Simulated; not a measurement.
AlMe2F (C2H6AlF). Total charge 0; triplet. Geometry PBE-D4/def2-SVP, that of the neutral singlet.

```xyz
10

Al   -0.472   -0.471    0.061
C     1.393   -1.060    0.110
H     1.921   -0.625    0.987
H     1.946   -0.714   -0.790
H     1.492   -2.162    0.170
C    -1.071    1.381   -0.149
H    -0.794    1.770   -1.153
H    -0.582    2.049    0.591
H    -2.169    1.490   -0.038
F    -1.664   -1.658    0.212
```

At PBE0-D4/def2-TZVP a singlet of charge 0 lies 5.71 eV below the triplet at the same geometry.

(1) Estimate the α-spin orbital energies around the gap (eV) with PBE-D4/def2-TZVP, r2SCAN-D4/def2-TZVP, PBE0-D4/def2-TZVP.

## Answers

(1) 
```csv
orbital,PBE-D4/def2-TZVP,r2SCAN-D4/def2-TZVP,PBE0-D4/def2-TZVP
HOMO−5,-10.41,-10.84,-12.09
HOMO−4,-9.15,-9.57,-10.81
HOMO−3,-9.14,-9.50,-10.81
HOMO−2,-8.82,-9.18,-10.64
HOMO−1,-8.18,-8.62,-9.76
HOMO,-1.79,-1.93,-2.48
LUMO,-1.48,-1.40,-0.82
LUMO+1,0.26,0.72,1.08
LUMO+2,0.56,1.22,1.30
LUMO+3,1.42,2.02,2.21
LUMO+4,1.45,2.05,2.28
LUMO+5,1.75,2.29,2.57
β HOMO,-8.43,-8.51,-9.33
β LUMO,-7.14,-7.10,-6.44
```

Wall times with 10 atoms in the input: PBE-D4/def2-TZVP single point, 2.2 s; PBE0-D4/def2-TZVP single point, 4.1 s; r2SCAN-D4/def2-TZVP single point, 4.8 s. They ran on 4 threads of Arm Neoverse V2. Each time covers all that its run computed. The hosts were shared, so the times are rough. The program was a development build.
